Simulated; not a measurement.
Reactions of `CC(=N)C(C)=O`.

Program: an electronic-structure code. Geometries: PBE0-D4/def2-TZVP. ΔE: electronic, gas phase. CCSD(T)/CBS adds triple-zeta CCSD(T) − MP2 to the extrapolated MP2 energy (def2 sets, frozen cores). This one scheme is used for every species. DFT in def2-TZVPP. Each species was taken in one conformer, which may not be the lowest.

```csv
reaction,MP2/CBS(def2) (kJ/mol),ωB97M-V (kJ/mol)
`CC(=N)C(C)=O` + H–F → `CC(=N)F` + `CC=O`,47,24
`CC(=N)C(C)=O` → `CN(C)C#CO`,245,255
`CC(=N)C(C)=O` → `C=COC(=C)N`,110,106
`CC(=N)C(C)=O` → `C=C(C=N)OC`,124,123
`CC(=N)C(C)=O` + `N=C(O)Cl` → `C/N=C(/O)Cl` + `CC(=N)C=O`,62,65
`CC(=N)C(C)=O` + `CCC(C)(C)O` → `CCC(C)(C)OC(C)=O` + `CC=N`,-27,-33
`CC(=N)C(C)=O` → `CCOCC#N`,50,62
`CC(=N)C(C)=O` + `CN[SiH](N)F` → `CN(C)[SiH](N)F` + `CC(=N)C=O`,67,67
`CC(=N)C(C)=O` + H₂S → `CC(=N)S` + `CC=O`,21,26
`CC(=N)C(C)=O` + `CC(C)C(C)C` → `CC(=O)C(C)(C)C(C)C` + `CC=N`,14,17
```

Problem. Give the CCSD(T)/CBS values in the same order. (An estimate is asked.)

Solution. Computed: 40, 256, 109, 119, 62, -28, 57, 66, 25, 16 kJ/mol.

Largest T1 diagnostic: 0.014, for `CC=O`.

Wall-clock times of runs on species here: PBE0-D4/def2-TZVP vibrational analysis (12 runs), 1.2 s to 3.8 min each. They ran on 2 to 4 threads of various AMD EPYC, Arm Neoverse and Intel Xeon processors (where recorded). Some shared hosts; development build.
